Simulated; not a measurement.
Numerical settings for the curium ion Cm+, [Rn] 5f7 7s2. All-electron calculation, scalar-relativistic Kohn-Sham, BLYP, spin-polarised, spherical densities, finite nucleus; open shells are filled with parallel spins first (spin-orbit coupling, left out, can overturn this in heavy ions); Fermi nuclear charge, rms radius 5.8153 fm. Program: a radial shooting solver on a logarithmic mesh with Libxc functionals. The defaults (mesh step 0.008 in ln r, mesh end at 40 bohr or more with all orbitals vanishing there, Anderson mixing 0.5 over 9 steps, residual threshold near 1e-9 with the energy settled to 1e-9 hartree or 1e-11 of itself, here a cap of 77 iterations) give E = -31200.622 hartree and 7s at -10.180 eV in 16 iterations. Run on one thread of a shared host, so times are rough (Arm Neoverse V2): 0.34 s of CPU time, 0.34 s wall, 16 iterations on 2398 mesh points. Changes against that run (0 stands for a change within the tolerance of the run):

setting                     iterations         converged  E (mhartree)  e(7s) (meV)  CPU (s)
mesh step in ln r 0.2                4                no      diverged            -     0.02
mesh step in ln r 0.02              14               yes      +0.00221            0     0.14
mesh step in ln r 0.12               4                no      diverged            -     0.01
mesh end (bohr) 3                   15  level above zero     +3.45e+03     +4.3e+04     0.29
mesh end (bohr) 2                    4                no      diverged            -     0.19
residual threshold 0.001            11               yes             0      +0.0798     0.27
residual threshold 1e-13            39               yes             0            0     0.49
mixing 2.5                          20               yes             0            0     0.41
linear mixing, mixing 1             77                no     +5.37e+05    -7.25e+05      4.6
linear mixing, mixing 0.05          77                no           -43        -75.5      1.6
mixing history 20                   20               yes             0            0     0.39
iteration cap 3                      3                no          -476         -825      0.1

Settled on a wrong energy, with an occupied level pushed above zero by the early mesh end: mesh end (bohr) 3 (+3.45 hartree). Apart from these: no run marked as converged misses the energy by more than 1 mhartree. A mesh that ends early acts as a hard wall.
